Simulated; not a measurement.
Consider the redistribution: `B[SiH2]C(F)Cl` + `CB(C)F` → `BB(C)F` + `C[SiH2]C(F)Cl`.

Computed with an electronic-structure code on PBE0-D4/def2-TZVP structures; ΔE is electronic, products minus reactants. CCSD(T)/CBS adds triple-zeta CCSD(T) − MP2 to the extrapolated MP2 energy (def2 sets, frozen cores). Each species was taken in one conformer, which may not be the lowest.

| species | CCSD(T)/CBS(def2) energy (Eh) |
| --- | --- |
| `B[SiH2]C(F)Cl` | -914.44659 |
| `CB(C)F` | -204.38401 |
| `BB(C)F` | -190.46407 |
| `C[SiH2]C(F)Cl` | -928.36263 |

(1) Work out ΔE.

Largest T1 diagnostic among the species: 0.012.

## Answers

(1) ΔE = (-190.46407) + (-928.36263) − (-914.44659) − (-204.38401) = 0.00390 Eh = +10.2 kJ/mol.

Wall-clock times of runs on species here: PBE0-D4/def2-TZVP vibrational analysis (2 runs), 57 to 75 s each. They ran on 2 to 4 threads of AMD EPYC 7B13 or Arm Neoverse V2. Shared hosts; development build.
